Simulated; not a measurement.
`BCCOC` → `BOC(C)C`  (isomerisation)

Gas-phase electronic energies from the program, PBE0-D4/def2-TZVP geometries. CBS: MP2 limit from def2 TZ/QZ plus the TZ coupled-cluster correction, frozen cores. DFT in def2-TZVPP. One conformer a species, not always the lowest.

```csv
species,BHLYP energy (Eh)
`BCCOC`,-219.72618
`BOC(C)C`,-219.80251
```

Task: Work out ΔE.

Result: ΔE = (-219.80251) − (-219.72618) = -0.07633 Eh = -2.08 eV. CCSD(T)/CBS gives -2.14 eV.

Task: What do rigid-rotor, harmonic-oscillator terms from PBE0-D4/def2-TZVP frequencies (298.15 K, 1 bar) make of the CCSD(T)/CBS value? (An estimate is asked.)

Result: the program gave: ΔZPE = +0.06 eV, ΔH = -2.10 eV, ΔS = -22 J/(mol·K), ΔG = -2.03 eV. Modes under 50 cm⁻¹ make the entropy rough.

Largest T1 diagnostic among the species: 0.012.

At CCSD(T), def2-SVP lies −0.13 eV from the extrapolated value and def2-TZVPP +0.00 eV. The D4 term adds −0.03 eV with B3LYP and −0.02 eV with PBE0; it sums over pairs of atoms, weighted by their polarisabilities, and B3LYP, whose exchange is more repulsive, gets the larger term.

B3LYP here is the variant with VWN-RPA as its local correlation; programs differ in this.

Wall times of runs on species here (14 atoms): PBE0-D4/def2-TZVPP single point (2 runs), 2.3 to 2.9 s each; CCSD(T)/def2-TZVPP single point (2 runs), 2 to 3.6 min each. They ran on 4 threads of Intel Xeon at 2.6 GHz (where recorded). Some hosts were shared, and the program was a development build.
